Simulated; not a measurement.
Calculated with an electronic-structure code (gas phase, PBE0-D4/def2-TZVP geometries, no zero-point term in ΔE). CCSD(T)/CBS adds triple-zeta CCSD(T) − MP2 to the extrapolated MP2 energy (def2 sets, frozen cores). This one scheme is used for every species. Functionals use def2-TZVPP. B3LYP here is the variant with VWN-RPA as its local correlation; programs differ in this. HSE06 is defined as in plane-wave codes. Each species was taken in one conformer, which may not be the lowest.

Consider the ligand exchange at the Al–C bond: `[OH][AlH][CH]=S` + CH₃NH₂ → `C[NH][AlH][OH]` + `C=S`.

```tsv
level	ΔE (kcal/mol)	difference from CCSD(T)/CBS
LDA (SPW92)	-18.8	0.3
PBE-D4	-17.8	1.3
revPBE-D4	-17.7	1.4
BLYP-D4	-19.3	-0.2
r2SCAN-D4	-19.4	-0.3
B97M-V	-19.2	-0.1
PBE0-D4	-18.2	0.9
B3LYP-D4	-19.6	-0.5
r2SCANh-D4	-19.4	-0.3
r2SCAN0-D4	-19.4	-0.3
BHLYP-D4	-19.9	-0.8
CAM-B3LYP-D4	-20.3	-1.2
ωB97X-V	-19.2	-0.1
ωB97M-V	-19.0	0.1
B2PLYP	-19.8	-0.7
PBE-QIDH	-19.0	0.1
PBE	-17.9	1.2
revPBE	-17.6	1.5
BLYP	-19.4	-0.3
r2SCAN	-19.4	-0.3
PBE0	-18.3	0.8
B3LYP	-19.7	-0.6
r2SCANh	-19.4	-0.3
r2SCAN0	-19.4	-0.3
HSE06	-18.2	0.9
BHLYP	-20.2	-1.1
LC-ωPBE	-19.3	-0.2
RPA@PBE/def2-TZVPP	-18.8	0.3
HF/def2-SVP	-20.0	-0.9
MP2/def2-SVP	-20.2	-1.1
CCSD(T)/def2-SVP	-19.9	-0.8
MP2/def2-TZVPP	-19.9	-0.8
SCS-MP2/def2-TZVPP	-20.1	-1.0
CCSD/def2-TZVPP	-19.8	-0.7
CCSD(T)/def2-TZVPP	-19.4	-0.3
HF/def2-QZVPP	-20.6	-1.5
MP2/def2-QZVPP	-19.7	-0.6
SCS-MP2/def2-QZVPP	-19.9	-0.8
MP2/CBS(def2)	-19.5	-0.4
CCSD/CBS(def2)	-19.5	-0.4
CCSD(T)/CBS	-19.1	0
```

Largest T1 diagnostic among the species: 0.016.

At CCSD(T), def2-SVP lies −0.8 kcal/mol from the extrapolated value and def2-TZVPP −0.3 kcal/mol. Leaving LDA and LC-ωPBE aside and taking each functional with its dispersion term where it has one, the values spread over 2.6 kcal/mol, from CAM-B3LYP-D4 to revPBE-D4. LDA lies −0.9 kcal/mol from PBE without D4. From BLYP to BHLYP (50 % exact exchange), in def2-TZVPP and without D4, ΔE moves by −0.9 kcal/mol.

CCSD(T)/CBS has its own doubt, a few kJ/mol and more with outer-core shells, so smaller differences from it don't rank the levels.

Wall-clock times of runs on species here (4 to 10 atoms): CCSD(T)/def2-SVP single point (4 runs), 0.3 to 3 s each; PBE0-D4/def2-TZVPP single point (4 runs), 0.6 to 2.9 s each; B3LYP-D4/def2-TZVPP single point (4 runs), 0.85 to 4.5 s each; r2SCANh-D4/def2-TZVPP single point (4 runs), 1.3 to 6 s each; PBE0-D4/def2-TZVP relaxation (4 runs), 3.9 to 27 s each; PBE0-D4/def2-TZVP vibrational analysis (4 runs), 12 s to 2.1 min each. They ran on 2 threads of Arm Neoverse V1 or Arm Neoverse V2 (where recorded). Some hosts were shared, and the program was a development build.
